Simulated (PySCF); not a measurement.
Work out the structure from these simulated measurements.

Formula: C5H8F4O.

* NMR, other nuclei: isotropic shieldings of nuclei other than C and H, by class: 227 (1 O), 256 (3 F), 330 (1 F) ppm [GIAO CAM-B3LYP/pcSseg-1]
* Triplet: lowest triplet excitation (Tamm–Dancoff): 7.88 eV [TDA PBE0/def2-SVPD]
* Polarisability: 70.1 au [PBE0/def2-SVPD]
* UV, strongest line: among the 10 lowest singlet transitions: S8 at 9.63 eV (129 nm, f = 0.051) [TDDFT PBE0/def2-SVPD]
* 13C NMR: chemical shifts (computed TMS as zero) by class: 131.5 (1 C), 109.9 (1 C), 67.1 (1 C), 43.4 (1 C), 16.6 (1 C) ppm [GIAO CAM-B3LYP/pcSseg-1]
* Valence photoelectron: vertical ionisation energy: 10.80 eV [ΔSCF PBE0/def2-SVPD]
* UV, first state: lowest singlet excitation: 8.08 eV (153 nm, f = 0.012) [TDDFT PBE0/def2-SVPD]
* 1H NMR: chemical shifts (computed TMS as zero) by class: 5.23 (1 H), 3.98 (1 H), 3.30 (1 H), 2.31 (1 H), 2.13 (1 H), 1.38 (3 H) ppm [GIAO CAM-B3LYP/pcSseg-1]
* Dipole: 1.64 D [PBE0/def2-SVPD]
* Rotational structure: rotational constants A, B, C: 2.003, 0.775, 0.639 GHz [PBE0-D3(BJ)/def2-SVP]

The electronic properties come from PySCF, for the isolated species, density fitting. Levels stand in brackets. The structure is a single PBE0-D3(BJ)/def2-SVP conformer in the gas phase; no vibrational or solvent corrections. NMR classes are plain means over equivalent atoms (diastereotopic ones count apart unless rotation or inversion swaps them), as if these changed places fast.

Question: Propose a structure and show how it fits.

Answer: Numbering: `[CH3:1][CH2:2][O:3][C@@H:4]([F:5])[CH2:6][C:7]([F:8])([F:9])[F:10]`. Its formula, C5H8F4O, gives 0 degrees of unsaturation, so no ring and no π bond. 5 carbons fall into 5 classes; from least to most shielded: CF3 carbon [C7] (131.5 ppm), sp3 C–F carbon [C4] (109.9 ppm), sp3 carbon bound to oxygen [C2] (67.1 ppm), chain CH2 carbon [C6] (43.4 ppm), methyl carbon [C1] (16.6 ppm). Hydrogen classes from least to most shielded: 1 H on an sp3 C–F carbon, C4 (5.23 ppm), 1 H on an sp3 carbon bound to oxygen, C2 (3.98 ppm), 1 H on an sp3 carbon bound to oxygen, C2 (3.30 ppm), 1 H on a chain CH2 carbon, C6 (2.31 ppm), 1 H on a chain CH2 carbon, C6 (2.13 ppm), 3 H on a methyl carbon, C1 (1.38 ppm, a mean of values up to 0.5 ppm apart in this geometry). The other shieldings belong to: 227 ppm, ether oxygen [O3]; 256 ppm, fluorine of a CF3 group [F8/F9/F10]; 330 ppm, alkyl fluorine [F5]. The first electron is taken from the HOMO, whose largest Löwdin shares are 0.52 on the ether oxygen, 0.16 on the sp3 carbon bound to oxygen, 0.08 on a methylene hydrogen and 0.07 on a methylene hydrogen. The optimised geometry has point group C1 and is an asymmetric top. Structure: `CCO[C@@H](F)CC(F)(F)F`. Computed isomers that give other values at the same levels: `C[C@@H](F)OCCC(F)(F)F` (13C chemical shifts (computed TMS as zero) by class: 133.6 (1 C), 116.6 (1 C), 67.6 (1 C), 39.9 (1 C), 23.6 (1 C) ppm); `CC(C)O[C@H](F)C(F)(F)F` (13C chemical shifts (computed TMS as zero) by class: 126.6 (1 C), 110.8 (1 C), 80.8 (1 C), 25.9 (1 C), 25.0 (1 C) ppm); `CCOC[C@H](F)C(F)(F)F` (13C chemical shifts (computed TMS as zero) by class: 130.3 (1 C), 90.0 (1 C), 68.6 (1 C), 68.1 (1 C), 14.4 (1 C) ppm). The assignments are read from this structure; whether some other isomer fits the data as well wasn't checked. The mirror image fits equally.

Conformer computed: `[CH3:1][CH2:2][O:3][C@@H:4]([F:5])[CH2:6][C:7]([F:8])([F:9])[F:10]`: C1–C2–O3–C4 178°, C2–O3–C4–F5 73°, O3–C4–C6–C7 69°, C4–C6–C7–F8 173°.

Wall times with 18 atoms in the input: CAM-B3LYP/pcSseg-1 NMR shielding (4 runs), 66 s to 2.1 min each; PBE0-D3(BJ)/def2-SVP geometry optimisation, 5.8 min; TDDFT PBE0/def2-SVPD, 13 min. They ran on one thread of Arm Neoverse V1 or Intel Xeon at 2.5 GHz. The times give a sense of scale, and aren't a controlled comparison. The hosts were shared, so the times are rough.
